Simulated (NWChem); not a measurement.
System: C₂H₅FOSi; SMILES O=C[C@H](F)[SiH3]

NWChem input:

```
start job
memory heap 200 mb stack 900 mb global 1100 mb
geometry units angstroms
  O      0.807620     1.986511     0.090859
  C     -0.204212     1.368351     0.281342
  C     -0.508155     0.041088    -0.357793
  F     -1.734753    -0.413122     0.081058
  Si     0.835339    -1.280719     0.023188
  H     -1.015702     1.723605     0.970158
  H     -0.547675     0.191732    -1.453897
  H      0.365732    -2.573148    -0.551251
  H      0.979771    -1.400628     1.502144
  H      2.121897    -0.864693    -0.600134
end
basis spherical
  O library 3-21g
  C library 3-21g
  F library 3-21g
  Si library 3-21g
  H library 3-21g
end
dft
  xc hfexch
  iterations 150
end
driver
  maxiter 120
end
task dft optimize
task dft freq
```

The level has its own optimisation; frequencies are unscaled. Brackets give each atom's bonded neighbours.

Task: Predict the main results of this run. (Hartree-Fock/3-21G.) Quantities: r C–O (Å); r C–C (Å); r C–H [C(CHO)–H(C)] (Å); r C–F (Å); highest harmonic frequency (cm⁻¹); lowest (cm⁻¹); zero-point energy (kcal/mol); dipole (D).

Result: 
```yaml
r C–O (Å): 1.209
r C–C (Å): 1.501
r C–H [C(CHO)–H(C)] (Å): 1.084
r C–F (Å): 1.420
highest harmonic frequency (cm⁻¹): 3229
lowest (cm⁻¹): 105
zero-point energy (kcal/mol): 42.4
dipole (D): 1.33
```
